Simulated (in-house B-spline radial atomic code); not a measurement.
Orbital energies and mean radii along the 41-electron series, configuration 1s2 2s2 2p6 3s2 3p6 3d10 4s2 4p6 4d3/2(4) 4d5/2(1). The effective charge is n√(-2ε), a non-relativistic measure. Computed with a B-spline radial code for spherical atoms: Dirac-Hartree-Fock, jj configuration that fills j = l - 1/2 first, finite nuclei.

For ions that NIST doesn't list, the configuration is carried over from the isoelectronic series.

```json
{"ion": "Db64+", "Z": "105", "energy of 4p1/2 (Eh)": "-201.14", "mean radius of 4p1/2 (bohr)": "0.23498", "energy of 3d3/2 (Eh)": "-339.78", "mean radius of 3d3/2 (bohr)": "0.1115", "energy of 3d5/2 (Eh)": "-326.75", "mean radius of 3d5/2 (bohr)": "0.11744", "effective charge of 4p1/2": "80.227"}
{"ion": "Sg65+", "Z": "106", "energy of 4p1/2 (Eh)": "?", "mean radius of 4p1/2 (bohr)": "?", "energy of 3d3/2 (Eh)": "?", "mean radius of 3d3/2 (bohr)": "?", "energy of 3d5/2 (Eh)": "?", "mean radius of 3d5/2 (bohr)": "?", "effective charge of 4p1/2": "?"}
{"ion": "Bh66+", "Z": "107", "energy of 4p1/2 (Eh)": "-213.9", "mean radius of 4p1/2 (bohr)": "0.22747", "energy of 3d3/2 (Eh)": "-358.23", "mean radius of 3d3/2 (bohr)": "0.10875", "energy of 3d5/2 (Eh)": "-344.02", "mean radius of 3d5/2 (bohr)": "0.11479", "effective charge of 4p1/2": "82.734"}
{"ion": "Hs67+", "Z": "108", "energy of 4p1/2 (Eh)": "-220.5", "mean radius of 4p1/2 (bohr)": "0.22382", "energy of 3d3/2 (Eh)": "-367.64", "mean radius of 3d3/2 (bohr)": "0.10742", "energy of 3d5/2 (Eh)": "-352.81", "mean radius of 3d5/2 (bohr)": "0.1135", "effective charge of 4p1/2": "84.001"}
{"ion": "Mt68+", "Z": "109", "energy of 4p1/2 (Eh)": "-227.25", "mean radius of 4p1/2 (bohr)": "0.22023", "energy of 3d3/2 (Eh)": "-377.19", "mean radius of 3d3/2 (bohr)": "0.10612", "energy of 3d5/2 (Eh)": "-361.72", "mean radius of 3d5/2 (bohr)": "0.11224", "effective charge of 4p1/2": "85.277"}
{"ion": "Ds69+", "Z": "110", "energy of 4p1/2 (Eh)": "?", "mean radius of 4p1/2 (bohr)": "?", "energy of 3d3/2 (Eh)": "?", "mean radius of 3d3/2 (bohr)": "?", "energy of 3d5/2 (Eh)": "?", "mean radius of 3d5/2 (bohr)": "?", "effective charge of 4p1/2": "?"}
{"ion": "Rg70+", "Z": "111", "energy of 4p1/2 (Eh)": "-241.22", "mean radius of 4p1/2 (bohr)": "0.21322", "energy of 3d3/2 (Eh)": "-396.68", "mean radius of 3d3/2 (bohr)": "0.10359", "energy of 3d5/2 (Eh)": "-379.86", "mean radius of 3d5/2 (bohr)": "0.10981", "effective charge of 4p1/2": "87.859"}
{"ion": "Cn71+", "Z": "112", "energy of 4p1/2 (Eh)": "-248.45", "mean radius of 4p1/2 (bohr)": "0.2098", "energy of 3d3/2 (Eh)": "-406.62", "mean radius of 3d3/2 (bohr)": "0.10237", "energy of 3d5/2 (Eh)": "-389.1", "mean radius of 3d5/2 (bohr)": "0.10863", "effective charge of 4p1/2": "89.166"}
{"ion": "Fl73+", "Z": "114", "energy of 4p1/2 (Eh)": "?", "mean radius of 4p1/2 (bohr)": "?", "energy of 3d3/2 (Eh)": "?", "mean radius of 3d3/2 (bohr)": "?", "energy of 3d5/2 (Eh)": "?", "mean radius of 3d5/2 (bohr)": "?", "effective charge of 4p1/2": "?"}
{"ion": "Mc74+", "Z": "115", "energy of 4p1/2 (Eh)": "-271.19", "mean radius of 4p1/2 (bohr)": "0.19984", "energy of 3d3/2 (Eh)": "-437.23", "mean radius of 3d3/2 (bohr)": "0.09883", "energy of 3d5/2 (Eh)": "-417.45", "mean radius of 3d5/2 (bohr)": "0.10524", "effective charge of 4p1/2": "93.157"}
{"ion": "Lv75+", "Z": "116", "energy of 4p1/2 (Eh)": "-279.14", "mean radius of 4p1/2 (bohr)": "0.19661", "energy of 3d3/2 (Eh)": "-447.7", "mean radius of 3d3/2 (bohr)": "0.097696", "energy of 3d5/2 (Eh)": "-427.12", "mean radius of 3d5/2 (bohr)": "0.10415", "effective charge of 4p1/2": "94.513"}
{"ion": "Ts76+", "Z": "117", "energy of 4p1/2 (Eh)": "-287.29", "mean radius of 4p1/2 (bohr)": "0.19342", "energy of 3d3/2 (Eh)": "-458.3", "mean radius of 3d3/2 (bohr)": "0.096583", "energy of 3d5/2 (Eh)": "-436.9", "mean radius of 3d5/2 (bohr)": "0.10309", "effective charge of 4p1/2": "95.882"}
{"ion": "Og77+", "Z": "118", "energy of 4p1/2 (Eh)": "-295.65", "mean radius of 4p1/2 (bohr)": "0.19027", "energy of 3d3/2 (Eh)": "-469.03", "mean radius of 3d3/2 (bohr)": "0.095491", "energy of 3d5/2 (Eh)": "-446.78", "mean radius of 3d5/2 (bohr)": "0.10205", "effective charge of 4p1/2": "97.267"}
```

Q: Fill in the row of Sg65+.

A: energy of 4p1/2 (Eh): -207.45; mean radius of 4p1/2 (bohr): 0.23119; energy of 3d3/2 (Eh): -348.94; mean radius of 3d3/2 (bohr): 0.11011; energy of 3d5/2 (Eh): -335.33; mean radius of 3d5/2 (bohr): 0.1161; effective charge of 4p1/2: 81.476.

Q: Fill in the row of Ds69+.

A: energy of 4p1/2 (Eh): -234.16; mean radius of 4p1/2 (bohr): 0.2167; energy of 3d3/2 (Eh): -386.87; mean radius of 3d3/2 (bohr): 0.10484; energy of 3d5/2 (Eh): -370.74; mean radius of 3d5/2 (bohr): 0.11102; effective charge of 4p1/2: 86.562.

Q: Fill in the row of Fl73+.

A: energy of 4p1/2 (Eh): -263.43; mean radius of 4p1/2 (bohr): 0.20311; energy of 3d3/2 (Eh): -426.89; mean radius of 3d3/2 (bohr): 0.099986; energy of 3d5/2 (Eh): -407.89; mean radius of 3d5/2 (bohr): 0.10635; effective charge of 4p1/2: 91.814.

Q: How does the screening of 4p1/2 change?

A: Z less the effective charge goes from 24.77 at Z = 105 to 20.73 at Z = 118.

Cost: 13 timed runs behind this took 0.34 to 1.1 s of wall time each (median 0.53 s), on one thread (processor not recorded).
